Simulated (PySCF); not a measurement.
## [Ac(H2O)2]3+: one run

[Ac(H2O)2]3+ (singlet). PySCF 2.14.0, RKS B3LYP, Ac Stuttgart RSC 1997 with ECP60, O def2-SVP, H def2-SVP; non-relativistic Hamiltonian with scalar-relativistic core potentials where named; density fitting; no spin-orbit coupling. Purpose: singlet excitations, Tamm-Dancoff B3LYP.

```python
mol = gto.M(atom='''
Ac    -1.23737    -0.24085    -0.00769
O      0.18482    -0.02624     1.96492
H      1.09254     0.38300     2.05460
H     -0.01116    -0.31980     2.90133
O      0.19413     0.07976    -1.96301
H      1.08727    -0.32067    -2.16743
H      0.01187     0.62343    -2.78273''',
    basis={'Ac': 'Stuttgart RSC 1997', 'O': 'def2-SVP', 'H': 'def2-SVP'},
    ecp={'Ac': 'Stuttgart RSC 1997'},
    charge=3, spin=0)
mf = dft.RKS(mol, xc='B3LYP')
mf.grids.atom_grid = (50, 194)  # f atoms: unpruned, at least (60, 302)
mf = mf.density_fit()  # fitting sets: Ac AutoAux, O def2-universal-JKFIT, H def2-universal-JKFIT
mf.conv_tol = 1e-08; mf.max_cycle = 55
mf.kernel(dm0)  # dm0: converged density of the relaxed state
td = mf.TDA(); td.nstates = 8; td.kernel()
```

Run from Python with OMP_NUM_THREADS=4; the lines above give its settings. Where DIIS fails, smearing, a level shift and second-order steps follow.
It took 31 s on 4 threads of Arm Neoverse V2 (shared host), from an already converged density.

Q: Where do the frontier levels lie, over both spins?

A: HOMO -24.98 eV, LUMO -17.16 eV. 

Q: What does the SCF print?

A: 
```
init E= -527.333893050316
cycle= 1 E= -527.334494912339  delta_E= -0.000602  |g|= 0.0653  |ddm|= 1.44
cycle= 2 E= -527.333102356404  delta_E= 0.00139  |g|= 0.109  |ddm|= 0.204
cycle= 3 E= -527.335329556078  delta_E= -0.00223  |g|= 0.00218  |ddm|= 0.0763
cycle= 4 E= -527.335330693061  delta_E= -1.14e-06  |g|= 0.000906  |ddm|= 0.00797
cycle= 5 E= -527.335330804973  delta_E= -1.12e-07  |g|= 0.000124  |ddm|= 0.00444
cycle= 6 E= -527.335330807402  delta_E= -2.43e-09  |g|= 5.99e-05  |ddm|= 0.000252
Extra cycle  E= -527.335330806582  delta_E= 8.19e-10  |g|= 8.97e-05  |ddm|= 0.000235
converged SCF energy = -527.335330806582
```

Q: What are the Mulliken charges and spins?

A: 
```
atom  charge (e)  spin (e)
 Ac1       2.271     0.000
  O2      -0.318     0.000
  H3       0.341     0.000
  H4       0.343     0.000
  O5      -0.320     0.000
  H6       0.341     0.000
  H7       0.343     0.000
```

Q: Which singlet excitations follow (Tamm-Dancoff, 8 states)?

A: 
```json
{"state": "1", "eV": "6.79", "oscillator strength": "0.0063"}
{"state": "2", "eV": "6.89", "oscillator strength": "0.0004"}
{"state": "3", "eV": "7.02", "oscillator strength": "0.0001"}
{"state": "4", "eV": "7.14", "oscillator strength": "0.0009"}
{"state": "5", "eV": "7.26", "oscillator strength": "0.0014"}
{"state": "6", "eV": "7.33", "oscillator strength": "0.0043"}
{"state": "7", "eV": "7.69", "oscillator strength": "0.0679"}
{"state": "8", "eV": "7.82", "oscillator strength": "0.0290"}
```
Functionals without range separation put charge-transfer states too low; the basis has no diffuse functions.

The geometry was relaxed with PBE (Ac Stuttgart RSC 1997 with ECP60, O def2-SVP, H def2-SVP).
